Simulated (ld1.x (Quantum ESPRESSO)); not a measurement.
# Plane-wave convergence, TM semilocal potential for curium (Cm)

- Element: curium (Cm)
- Generator: ld1.x (Quantum ESPRESSO) 7.5
- Type: norm-conserving Troullier–Martins (semilocal form)
- Functional: LDA (PZ)
- Relativity: scalar-relativistic
- Frozen core: [Xe] 4f14 5d10 6s2
- Valence charge: 16
- Reference configuration: 5f7 6p6 6d1 7s1.5 7p0 (charge +0.5)
- Partial waves: 7s (bound): rc 3.00 bohr; 6p (bound): rc 1.70 bohr; 6d (bound): rc 2.65 bohr; 5f (bound): rc 1.50 bohr
- Local potential: the f channel
- Core correction: none

The pseudo-atom Hamiltonian at the reference potential is diagonalised in spherical Bessel functions j_l(qr) that vanish at 20 bohr, with q² up to the cutoff. All-electron valence levels (Ry): 7s -0.5410, 6p -2.1466, 7p -0.2431, 6d -0.3686, 5f -0.7365.

Q: How do the lowest levels (Ry) of each channel move with the cutoff, and are there ghosts?

A:

| cutoff (Ry) | s #1 | s #2 | p #1 | p #2 | p #3 | d #1 | f #1 | Σ f·Δε (mRy) |
| --- | --- | --- | --- | --- | --- | --- | --- | --- |
| 8 | -0.5393 | -0.1005 | -2.0191 | -0.2322 | -0.0303 | -0.3559 | 0.0192 | 6069.7 |
| 15 | -0.5408 | -0.1008 | -2.0568 | -0.2356 | -0.0311 | -0.3685 | 0.0188 | 5826.7 |
| 25 | -0.5410 | -0.1008 | -2.1335 | -0.2426 | -0.0328 | -0.3686 | 0.0183 | 5362.4 |
| 40 | -0.5410 | -0.1008 | -2.1422 | -0.2438 | -0.0331 | -0.3686 | 0.0114 | 5261.5 |
| 60 | -0.5410 | -0.1008 | -2.1460 | -0.2441 | -0.0332 | -0.3686 | -0.4003 | 2357.2 |
| 90 | -0.5410 | -0.1008 | -2.1465 | -0.2441 | -0.0332 | -0.3686 | -0.7028 | 237.2 |
| 120 | -0.5410 | -0.1008 | -2.1466 | -0.2441 | -0.0332 | -0.3686 | -0.7357 | 6.2 |
| 180 | -0.5410 | -0.1008 | -2.1466 | -0.2441 | -0.0332 | -0.3686 | -0.7365 | 0.5 |
| 400 | -0.5410 | -0.1008 | -2.1466 | -0.2441 | -0.0332 | -0.3686 | -0.7366 | 0.0 |

Result: no extra level below or beside the all-electron valence levels (s, p, d, f tested); the semilocal form is local in each channel, so this says nothing of the separable form that plane-wave codes build from it; 10 mRy is reached at 120 Ry and 1 mRy at 140 Ry.

1 of 9 tests not solved or not reliable.

Time and hardware: the calculation behind this took 3.3 s of wall time on one thread (processor not recorded).
